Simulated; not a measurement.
Reactions of CH₈BFSi₂ (`BC(F)[SiH2][SiH3]`).

Calculated with an electronic-structure code (gas phase, PBE0-D4/def2-TZVP geometries, no zero-point term in ΔE). CCSD(T)/CBS is the MP2 limit (def2-TZVPP, def2-QZVPP) plus CCSD(T) − MP2 in def2-TZVPP, frozen cores. This one scheme is used for every species. DFT in def2-TZVPP. For As, Ge, Sc outer-core shells are correlated without core-valence functions, which leaves a few kJ/mol of doubt a bond. Scalar relativity is left out up to krypton. One conformer a species, not always the lowest. Close contacts that the SMILES don't draw, and that count in the energies: H···B 1.36 Å in `B[As](C)[SiH3]`.

```csv
reaction,ωB97X-V (kJ/mol)
`BC(F)[SiH2][SiH3]` + `C[O][Zn][OH]` → `C[O][Zn][O][SiH3]` + `BC(F)[SiH3]`,-105
`BC(F)[SiH2][SiH3]` + `N[SiH2]F` → `BN[SiH2]F` + `FC[SiH2][SiH3]`,-114
`BC(F)[SiH2][SiH3]` + `B[SiH2]N` → `B[SiH2]N[SiH3]` + `BC(F)[SiH3]`,-52
`BC(F)[SiH2][SiH3]` + `F[CH2][AlH2]` → `BC(F)[SiH2]F` + `[AlH2][CH2][SiH3]`,-251
`BC(F)[SiH2][SiH3]` + `C=CCO` → `C=CCO[SiH3]` + `BC(F)[SiH3]`,-81
`BC(F)[SiH2][SiH3]` + `[NH2][Sc]([OH])[O][SiH3]` → `BC(F)[SiH3]` + `[NH2][Sc]([O][SiH3])[O][SiH3]`,-107
`BC(F)[SiH2][SiH3]` + H₂O → `OC(F)[SiH2][SiH3]` + BH₃,68
`BC(F)[SiH2][SiH3]` → `F[SiH2]BC[SiH3]`,-216
`BC(F)[SiH2][SiH3]` + `C[AsH][SiH3]` → `B[As](C)[SiH3]` + `FC[SiH2][SiH3]`,-19
`BC(F)[SiH2][SiH3]` + `[OH][GeH]([OH])[Cl]` → `[OH][Ge]([OH])([SiH3])[Cl]` + `BC(F)[SiH3]`,-19
```

Problem. Give the CCSD(T)/CBS values in the same order. (An estimate is asked.)

Solution. Computed: -106, -115, -53, -264, -81, -112, 80, -229, -28, -20 kJ/mol.

Largest T1 diagnostic: 0.017, for `C[O][Zn][OH]`.

Wall times of runs on species here (3 to 14 atoms): PBE0-D4/def2-TZVPP single point (24 runs), 0.2 to 6.5 s each on 2 to 4 threads, plus one NVIDIA H100 GPU for 3 of the runs; PBE0-D4/def2-TZVP vibrational analysis (19 runs), 0.8 s to 3.6 min each on 2 to 4 threads, plus one NVIDIA H100 GPU for 3 of the runs. They ran on various AMD EPYC, Arm Neoverse and Intel Xeon processors (where recorded). Some hosts and some GPUs were shared with other jobs. The program was a development build.
